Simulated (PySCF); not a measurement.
Compound: C5H15NSi2.
Numbering: `[CH3:1]/[CH:2]=[CH:3]\[CH2:4][SiH2:5][SiH2:6][NH:7][CH3:8]` (hydrogens: H9, H10, H11 on C1; H12 on C2; H13 on C3; H14, H15 on C4; H16, H17 on Si5; H18, H19 on Si6; H20 on N7; H21, H22, H23 on C8)

Level: PBE0/pcSseg-1 in PySCF, non-relativistic, on one gas-phase PBE0-D3(BJ)/def2-SVP geometry that isn't relaxed in the solvent. The solvent is an IEF-PCM continuum (Bondi radii, 1.10 Å for H, scaled by 1.2). Only the electrostatic response of the medium enters.

Gas phase at PBE0/pcSseg-1: HOMO -6.53 eV, LUMO 0.06 eV, dipole 0.93 D.

Question: What does the continuum do to the energy, the frontier levels and the dipole at PBE0/pcSseg-1 in chloroform?

Answer: 
| solvent | ε | E(solvent) − E(gas) (kcal/mol) | polarisation term (kcal/mol) | distortion of the solute (kcal/mol) | HOMO (eV) | LUMO (eV) | dipole (D) |
| --- | --- | --- | --- | --- | --- | --- | --- |
| chloroform | 4.711 | -2.33 | -2.47 | 0.14 | -6.48 | 0.12 | 1.12 |

The polarisation term is half the interaction of the solute with the surface charges that it induces; the rest is the cost of distorting the solute's density. The sum is the electrostatic part of solvation alone.

Question: Which Mulliken charges (PBE0/pcSseg-1) respond most in chloroform (means over atoms taken as equivalent)?

Answer: 
```json
{"atoms": "C3", "environment": "alkene CH carbon", "gas (e)": "-0.191", "solvent (e)": "-0.207", "change": "-0.016"}
{"atoms": "H20", "environment": "N–H hydrogen", "gas (e)": "+0.202", "solvent (e)": "+0.216", "change": "+0.014"}
{"atoms": "C2", "environment": "alkene CH carbon", "gas (e)": "-0.225", "solvent (e)": "-0.239", "change": "-0.014"}
{"atoms": "N7", "environment": "silicon-bound nitrogen", "gas (e)": "-0.691", "solvent (e)": "-0.700", "change": "-0.009"}
{"atoms": "H18/H19", "environment": "Si–H hydrogen", "gas (e)": "-0.094", "solvent (e)": "-0.103", "change": "-0.009"}
{"atoms": "H14/H15", "environment": "methylene hydrogen", "gas (e)": "+0.160", "solvent (e)": "+0.169", "change": "+0.009"}
{"atoms": "H13", "environment": "vinylic hydrogen", "gas (e)": "+0.110", "solvent (e)": "+0.117", "change": "+0.007"}
{"atoms": "H12", "environment": "vinylic hydrogen", "gas (e)": "+0.103", "solvent (e)": "+0.110", "change": "+0.007"}
{"atoms": "Si5", "environment": "SiH2 silicon", "gas (e)": "+0.300", "solvent (e)": "+0.306", "change": "+0.006"}
{"atoms": "C1", "environment": "allylic carbon", "gas (e)": "-0.250", "solvent (e)": "-0.257", "change": "-0.007"}
{"atoms": "H16/H17", "environment": "Si–H hydrogen", "gas (e)": "-0.060", "solvent (e)": "-0.066", "change": "-0.006"}
{"atoms": "C8", "environment": "N-methyl carbon", "gas (e)": "-0.102", "solvent (e)": "-0.107", "change": "-0.005"}
```

Question: Which Mayer bond orders change most in chloroform?

Answer: 
```tsv
bond	length (Å)	gas	solvent	change
Si6–N7	1.735	1.014	1.026	+0.012
N7–H20	1.014	0.929	0.922	-0.007
C2–C3	1.341	1.931	1.926	-0.005
N7–C8	1.442	0.969	0.965	-0.004
C4–Si5	1.904	0.887	0.890	+0.003
C4–H14	1.103	0.936	0.933	-0.003
Si5–H16	1.499	0.931	0.928	-0.003
Si6–H18	1.510	0.852	0.849	-0.003
```

Hardware: an Arm Neoverse N1 with one thread, shared host. Cost: 83 s of wall time, 1.3 GiB resident at most. This is the whole shielding run at PBE0/pcSseg-1 in chloroform, SCF included.

Conformer computed: `[CH3:1]/[CH:2]=[CH:3]\[CH2:4][SiH2:5][SiH2:6][NH:7][CH3:8]`: C2–C3–C4–Si5 -98°, C3–C4–Si5–Si6 64°, C4–Si5–Si6–N7 179°, Si5–Si6–N7–C8 -53°.
